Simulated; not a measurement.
Reactions of C4H5NO2, SMILES `COC(=O)CC#N`.

Gas-phase electronic energies from the program, PBE0-D4/def2-TZVP geometries. CBS: MP2 limit from def2 TZ/QZ plus the TZ coupled-cluster correction, frozen cores. This one scheme is used for every species. Functionals use def2-TZVPP. B3LYP here is the variant with VWN-RPA as its local correlation; programs differ in this. For Ga, Se outer-core shells are correlated without core-valence functions, which leaves a few kJ/mol of doubt a bond. Scalar relativity is left out up to krypton. Each species was taken in one conformer, which may not be the lowest.

| reaction | r2SCAN-D4 (kcal/mol) | HF/CBS(def2) (kcal/mol) | B3LYP-D4 (kcal/mol) | CCSD(T)/CBS(def2) (kcal/mol) |
| --- | --- | --- | --- | --- |
| `COC(=O)CC#N` + ethane → `CCCC(=O)OC` + `C#N` | 5.0 | 4.2 | 4.8 | 2.1 |
| `COC(=O)CC#N` + `C[SeH]` → `C[Se]CC#N` + `COC=O` | 3.6 | 5.3 | 2.6 | 2.6 |
| `COC(=O)CC#N` + `[OH][GaH2]` → `N#C[O][GaH2]` + `COC(C)=O` | 3.7 | 1.8 | 3.6 | 7.2 |
| `COC(=O)CC#N` + `OCF` → `N#CCOCF` + `COC=O` | 16.9 | 14.6 | 15.7 | 16.7 |
| `COC(=O)CC#N` + `C#CO` → `C#COC(=O)OC` + acetonitrile | -3.1 | -4.9 | -2.8 | -1.5 |
| `COC(=O)CC#N` + `[SiH3]S` → `N#CS[SiH3]` + `COC(C)=O` | 0.8 | 4.0 | 0.9 | 1.9 |

Largest T1 diagnostic: 0.015, for `N#C[O][GaH2]`.

Wall times of runs on species here: PBE0-D4/def2-TZVP vibrational analysis (14 runs), 3.6 s to 2.5 min each. They ran on 2 to 4 threads of various AMD EPYC, Arm Neoverse and Intel Xeon processors (where recorded), plus one NVIDIA H100 GPU for one of the runs. Some shared hosts and GPUs; development build.
